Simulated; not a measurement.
Consider the redistribution: `C[CH](C)[GeH]` + `FC#[C][GeH2][SiH3]` → `C[CH](C)[Ge][F]` + `C#[C][GeH2][SiH3]`.

Calculated with an electronic-structure code (gas phase, PBE0-D4/def2-TZVP geometries, no zero-point term in ΔE). CCSD(T)/CBS is the MP2 limit (def2-TZVPP, def2-QZVPP) plus CCSD(T) − MP2 in def2-TZVPP, frozen cores. For Ge outer-core shells are correlated without core-valence functions, which leaves a few kJ/mol of doubt a bond. Scalar relativity is left out up to krypton. Each species was taken in one conformer, which may not be the lowest.

```json
{"species": "`C[CH](C)[GeH]`", "CCSD/def2-TZVPP energy (Eh)": "-2194.43696"}
{"species": "`FC#[C][GeH2][SiH3]`", "CCSD/def2-TZVPP energy (Eh)": "-2543.33711"}
{"species": "`C[CH](C)[Ge][F]`", "CCSD/def2-TZVPP energy (Eh)": "-2293.63855"}
{"species": "`C#[C][GeH2][SiH3]`", "CCSD/def2-TZVPP energy (Eh)": "-2444.23187"}
```

**Question.** Work out ΔE.

**Answer.** ΔE = (-2293.63855) + (-2444.23187) − (-2194.43696) − (-2543.33711) = -0.09635 Eh = -253.0 kJ/mol. CCSD(T)/CBS gives -261.3 kJ/mol.

Largest T1 diagnostic among the species: 0.013.

Wall-clock times of runs on species here (10 to 12 atoms): PBE0-D4/def2-TZVPP single point (4 runs), 2.8 to 3.6 s each; PBE0-D4/def2-TZVP vibrational analysis (3 runs), 2.4 to 9.3 min each. They ran on 4 threads of various Arm Neoverse and Intel Xeon processors (where recorded). Some hosts were shared, and the program was a development build.
